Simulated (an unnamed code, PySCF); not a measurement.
C₄H₆BrFGe (SMILES C=[CH][Ge]([F])([Br])[CH]=C), singlet, at a GFN2-xTB geometry, with bond 12-7 at 1.4 times its length. Base run: PySCF with CASSCF(4,5)/STO-3G.

Input for PySCF:
```python
from pyscf import gto, scf, mcscf
import numpy

mol = gto.Mole()
mol.atom = '''
    C    -2.50431967    1.44226169    0.46987155
    C    -1.26025762    1.79610801    0.20678793
    Ge    0.22004746    0.50003002   -0.04028739
    F     0.73541001    0.72281298   -1.73439472
    Br   -0.66057889   -1.62982268    0.03336473
    C     1.92125070    0.56519124    0.97138423
    C     3.09293574    0.71545538    0.38183339
    H    -2.79446674    0.40764880    0.58447073
    H    -3.29273319    2.17179278    0.58005678
    H    -0.97988458    2.83290918    0.09195206
    H     1.83871768    0.45047142    2.04287492
    H     3.20641078    0.87079626   -1.11627879
    H     4.01677456    0.73418316    0.94061285
'''
mol.basis = 'sto-3g'
mol.verbose = 3
mol.build()

mf = scf.RHF(mol)
mf.kernel()
mc = mcscf.CASSCF(mf, 5, 4)
mc.fix_spin_(ss=0.0)
mc.kernel()
occ = numpy.linalg.eigvalsh(mc.fcisolver.make_rdm1(mc.ci, mc.ncas, mc.nelecas))[::-1]
ss = mc.fcisolver.spin_square(mc.ci, mc.ncas, mc.nelecas)[0]
print('natural occupations', occ.round(4), ' <S^2>', round(ss, 4))
```

Programs used: unnamed code, PySCF; a row that names a program was run with it.

The base run was repeated with changes; each row names its change, and settings that it needs were set with it.

| change | ΔE vs base (kcal/mol) | natural occupations | <S^2> of the state | outcome |
|---|---|---|---|---|
| base | 0.000 | 1.98 1.89 0.11 0.02 0.00 | 0.00 | converged |
| active space = 4 electrons, 4 orbitals | -14.12 | 1.89 1.88 0.12 0.11 | 0.00 | converged |
| state_average = 2 states | 32.80 | - | - | converged |
| orbitals = fixed (CASCI) | ___ | 2.00 2.00 0.00 0.00 0.00 | 0.00 | converged |
| start = MP2 natural orbitals | -14.44 | 1.89 1.88 0.12 0.11 0.00 | 0.00 | converged |
| code = unnamed | -14.95 | - | - | converged |
| code = unnamed; correction = SC-NEVPT2, all electrons | -171.2 | - | - | converged |
| conv_tol = 1e-5 | ___ | ___ | 0.00 | converged |
| active space = 2 electrons, 2 orbitals | 32.82 | 1.98 0.02 | 0.00 | converged |
| fix_spin_ = off | - | - | - | not converged |
| orbitals = fixed (CASCI); correction = SC-NEVPT2 | ___ | 2.00 2.00 0.00 0.00 0.00 | 0.00 | converged |

**Question.** What belongs in the gaps?

**Answer.** 
- orbitals = fixed (CASCI), ΔE vs base (kcal/mol): 37.55
- conv_tol = 1e-5, ΔE vs base (kcal/mol): 19.03
- conv_tol = 1e-5, natural occupations: 1.98 1.96 0.04 0.02 0.00
- orbitals = fixed (CASCI); correction = SC-NEVPT2, ΔE vs base (kcal/mol): -153.1

Active orbitals are taken around the Fermi level unless the row says otherwise; CASSCF can end in different local minima, and two programs can end on different orbitals. Here the base run is not the lowest CASSCF(4,5) solution: the start from MP2 natural orbitals, the unnamed-code run and even the smaller (4,4) space all end lower. The conv_tol = 1e-5 run met its loose threshold at a still higher point, with other active orbitals; its ΔE shows where this optimisation stopped and is not the usual effect of that threshold. State-averaged rows give the lowest state.
